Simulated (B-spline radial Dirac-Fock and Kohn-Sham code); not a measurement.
## Form factor and incoherent scattering function of Ag⁺

System: the Ag⁺ ion in the configuration [Kr] 4d9 5p1 (not the ground configuration).

Level of theory: Dirac-Fock orbitals of the configuration average with a finite nucleus; a radial B-spline solver. f₀ is the Fourier transform of the spherical electron density, S the Waller-Hartree incoherent function, and s = sin θ/λ. The electron scattering factor follows from the Mott-Bethe formula f_e = 0.023934 Å⁻¹·(Z − f₀)/s².

| s (Å⁻¹) | f₀ | S | f_e (Å) |
| --- | --- | --- | --- |
| 0 | 46.000 | 0.000 | – |
| 0.06 | 44.885 | 1.375 | 14.058 |
| 0.07 | 44.520 | 1.767 | 12.114 |
| 0.09 | 43.687 | 2.587 | 9.790 |
| 0.12 | 42.255 | 3.844 | 7.886 |
| 0.15 | 40.692 | 5.108 | 6.710 |
| 0.18 | 39.054 | 6.361 | 5.869 |
| 0.23 | 36.261 | 8.348 | 4.859 |
| 0.29 | 32.983 | 10.517 | 3.989 |
| 0.36 | 29.517 | 12.840 | 3.229 |
| 0.46 | 25.511 | 15.942 | 2.431 |
| 0.57 | 22.315 | 19.042 | 1.818 |
| 0.72 | 19.317 | 22.543 | 1.278 |
| 0.9 | 16.644 | 25.672 | 0.897 |
| 1.13 | 13.659 | 28.635 | 0.625 |
| 1.42 | 10.426 | 31.577 | 0.434 |
| 1.78 | 7.680 | 34.432 | 0.297 |
| 2.23 | 5.931 | 37.055 | 0.198 |
| 2.8 | 4.861 | 39.364 | 0.129 |
| 3.52 | 3.835 | 41.316 | 0.083 |
| 4.41 | 2.740 | 42.817 | 0.054 |
| 5.54 | 1.853 | 43.865 | 0.035 |
| 6.94 | 1.349 | 44.557 | 0.023 |

f₀ starts at the number of electrons, 46, and has fallen to half at s ≈ 0.55 Å⁻¹. The sum of ⟨r²⟩ over the electrons is 45.29 bohr². For an ion f_e diverges as s goes to zero, because of the net charge.

Values without a named source are computed, but for edge energies of neutral atoms, which are taken from tables.
